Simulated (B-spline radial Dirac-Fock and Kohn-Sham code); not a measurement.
Magnetic form factor of the 3d shell of Rn⁶³⁺

System: radon as Rn⁶³⁺ in the configuration [Ar] 3d5.

Input of the calculation (task.json; shells as n, l, electrons):

```json
{"items": [{
  "Z": 86,
  "q": 63,
  "cfg": [[1, 0, 2], [2, 0, 2], [2, 1, 6], [3, 0, 2], [3, 1, 6], [3, 2, 5]],
  "A": 222,
  "rrms": 5.6915,
  "do": ["scatter"],
  "s": [0.0, 0.05, 0.1, 0.15, 0.2, 0.25, 0.3, 0.35, 0.4, 0.45, 0.5, 0.6, 0.7, 0.8, 0.9, 1.0, 1.1, 1.2, 1.4, 1.6, 1.8, 2.0, 2.5, 3.0, 3.5, 4.0, 5.0, 6.0],
  "pz": [0, 0.1, 0.2, 0.3, 0.4, 0.5, 0.6, 0.8, 1.0, 1.2, 1.4, 1.6, 1.8, 2.0, 2.5, 3.0, 4.0, 5.0, 7.0, 10.0, 15.0, 20.0, 30.0, 40.0, 60.0, 100.0],
  "hv_scatter": [1000, 5000, 10000, 17479.3, 30000, 50000, 100000, 500000]
}]}
```

Run with: `python xray_run.py task.json out`

Model: relativistic Hartree-Fock (Dirac-Fock) wave functions, averaged over the configuration. Program: a radial B-spline solver. ⟨j_K⟩ is the integral of the 3d radial density with the spherical Bessel function j_K(4πsr), s = sin θ/λ.

```
s (Å⁻¹)    ⟨j0⟩    ⟨j2⟩    ⟨j4⟩
      0  1.0000  0.0000  0.0000
   0.05  0.9996  0.0002  0.0000
    0.1  0.9983  0.0007  0.0000
   0.15  0.9962  0.0015  0.0000
    0.2  0.9933  0.0027  0.0000
   0.25  0.9895  0.0042  0.0000
    0.3  0.9849  0.0060  0.0000
   0.35  0.9795  0.0082  0.0000
    0.4  0.9733  0.0106  0.0000
   0.45  0.9663  0.0134  0.0001
    0.5  0.9586  0.0164  0.0001
    0.6  0.9409  0.0233  0.0002
    0.7  0.9204  0.0313  0.0004
    0.8  0.8974  0.0401  0.0007
    0.9  0.8719  0.0497  0.0011
      1  0.8443  0.0600  0.0016
    1.1  0.8148  0.0708  0.0023
    1.2  0.7837  0.0821  0.0032
    1.4  0.7175  0.1051  0.0056
    1.6  0.6480  0.1280  0.0090
```

Radial moments of the shell: ⟨r²⟩ = 0.02297, ⟨r⁴⟩ = 0.0008834, ⟨r⁶⟩ = 5.121e-05 in powers of bohr.
